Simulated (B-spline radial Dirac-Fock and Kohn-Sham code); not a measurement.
## Magnetic form factor of the 5f shell of Np¹⁰⁺

System: neptunium as Np¹⁰⁺ in the configuration 1s2 2s2 2p6 3s2 3p6 3d10 4s2 4p6 4d10 4f14 5s2 5p6 5d10 5f1 6s2 6p2.

Input file task.json (cfg lists n, l and occupation; rrms is the nuclear radius in fm):

```json
{"items": [{
  "Z": 93,
  "q": 10,
  "cfg": [[1, 0, 2], [2, 0, 2], [2, 1, 6], [3, 0, 2], [3, 1, 6], [3, 2, 10], [4, 0, 2], [4, 1, 6], [4, 2, 10], [4, 3, 14], [5, 0, 2], [5, 1, 6], [5, 2, 10], [5, 3, 1], [6, 0, 2], [6, 1, 2]],
  "A": 237,
  "rrms": 5.7436,
  "do": ["scatter"],
  "s": [0.0, 0.03, 0.04, 0.05, 0.06, 0.08, 0.09, 0.11, 0.14, 0.17, 0.21, 0.26, 0.32, 0.39, 0.49, 0.6, 0.74, 0.9, 1.11, 1.37, 1.68, 2.07, 2.55],
  "pz": [0, 0.1, 0.15, 0.21, 0.31, 0.45, 0.66, 0.97, 1.4, 2.1, 3.0, 4.4, 6.4, 9.4, 14.0, 20.0, 29.0, 42.0, 62.0, 90.0, 130.0],
  "hv_scatter": [1000, 2000, 8047.8, 10000, 17479.3, 30000, 50000, 200000]
}]}
```

Command: `python xray_run.py task.json out`

Method: configuration-average Dirac-Fock orbitals. Computed with an atomic code on a B-spline grid. ⟨j_K⟩ is the integral of the 5f radial density with the spherical Bessel function j_K(4πsr), s = sin θ/λ.

| s (Å⁻¹) | ⟨j0⟩ | ⟨j2⟩ | ⟨j4⟩ | ⟨j6⟩ |
| --- | --- | --- | --- | --- |
| 0 | 1.0000 | 0.0000 | 0.0000 | 0.0000 |
| 0.03 | 0.9911 | 0.0036 | 0.0000 | 0.0000 |
| 0.04 | 0.9842 | 0.0063 | 0.0000 | 0.0000 |
| 0.05 | 0.9754 | 0.0098 | 0.0000 | 0.0000 |
| 0.06 | 0.9648 | 0.0140 | 0.0001 | 0.0000 |
| 0.08 | 0.9382 | 0.0244 | 0.0002 | 0.0000 |
| 0.09 | 0.9224 | 0.0305 | 0.0004 | 0.0000 |
| 0.11 | 0.8862 | 0.0444 | 0.0008 | 0.0000 |
| 0.14 | 0.8219 | 0.0685 | 0.0020 | 0.0000 |
| 0.17 | 0.7481 | 0.0950 | 0.0041 | 0.0001 |
| 0.21 | 0.6405 | 0.1313 | 0.0088 | 0.0004 |
| 0.26 | 0.5012 | 0.1731 | 0.0181 | 0.0012 |
| 0.32 | 0.3434 | 0.2109 | 0.0340 | 0.0033 |
| 0.39 | 0.1904 | 0.2315 | 0.0572 | 0.0082 |
| 0.49 | 0.0470 | 0.2182 | 0.0907 | 0.0204 |
| 0.6 | -0.0205 | 0.1670 | 0.1156 | 0.0388 |
| 0.74 | -0.0263 | 0.0912 | 0.1199 | 0.0615 |
| 0.9 | 0.0016 | 0.0291 | 0.0967 | 0.0756 |
| 1.11 | 0.0281 | -0.0034 | 0.0537 | 0.0715 |
| 1.37 | 0.0306 | -0.0027 | 0.0158 | 0.0479 |

Radial moments of the shell: ⟨r²⟩ = 1.349, ⟨r⁴⟩ = 2.860, ⟨r⁶⟩ = 8.801 in powers of bohr.
